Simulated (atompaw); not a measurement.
## Before and after: PAW (atompaw) potential for Ra

radium (Ra), PAW, made with atompaw 4.2.0.5 (PBEsol, scalar-relativistic). Core [Xe] 4f14 5d10, reference 6s2 6p6 6d0 7s1 7p0 (charge +1). Waves: 6s (bound); 7s (bound); 6p (bound); 7p (bound, empty); 6d (bound, empty); 6d channel at 0.1 Ry. Local part: bessel scheme, radius 2.15 bohr. Core correction: smooth core density matched at 2.75 bohr. Augmentation charge: sinc compensation charge, radius 2.90 bohr; PAW radius 3.00 bohr; waves and projectors: bloechl.

Change: waves 6s (bound): rc 2.45 bohr; 7s (bound): rc 3.00 bohr; 6p (bound): rc 3.00 bohr; 7p (bound): rc 3.00 bohr; 6d (bound): rc 3.00 bohr; 6d channel at 0.1 Ry: rc 3.00 bohr; augmentation sinc compensation charge, radius 2.90 bohr; PAW radius 3.00 bohr; waves and projectors: custom rrkj gramschmidtortho.

Cutoffs: the cutoffs (Ry, on a coarse ladder) from which the occupation-weighted sum of valence levels, in a spherical-Bessel basis at the reference potential, stays within 10 and 1 mRy of its value at 400 Ry; they do not see the model core or the augmentation charge, which bear on the density cutoff.

What does the change do?

The potential gets harder (10 Ry and 12 Ry → 10 Ry and 15 Ry); the range in which the p phases agree narrows (upper end at the end of the scan → 1.2); the range in which the d phases agree widens (upper end 0.4 → 2.9); neither file shows a bound ghost.

| quantity | base | changed |
| --- | --- | --- |
| cutoff, loose | 10 Ry | 10 Ry |
| cutoff, tight | 12 Ry | 15 Ry |
| loose cutoff by channel (10 mRy a level) | s 8 Ry, p 8 Ry | s 8 Ry, p 6 Ry |
| bound ghosts | none | none |
| s: phases at 3.02 bohr within 0.05 rad from the reference energy up to (Ry; the scan ends near 5) | 3.0 | 3.3 |
| p: phases at 3.02 bohr within 0.05 rad from the reference energy up to (Ry; the scan ends near 5) | to the end of the scan | 1.2 |
| d: phases at 3.02 bohr within 0.05 rad from the reference energy up to (Ry; the scan ends near 5) | 0.4 | 2.9 |
| lowest overlap eigenvalue by channel | s 0.39, p 0.57, d 0.00 | s 0.04, p 0.06, d 0.86 |

 The cutoffs see the waves, projectors and local potential, not the compensation charge or the core.

Cost: of two timed runs behind this, the shorter took 9.4 s of wall time and the longer 10 s, on one thread (processor not recorded).
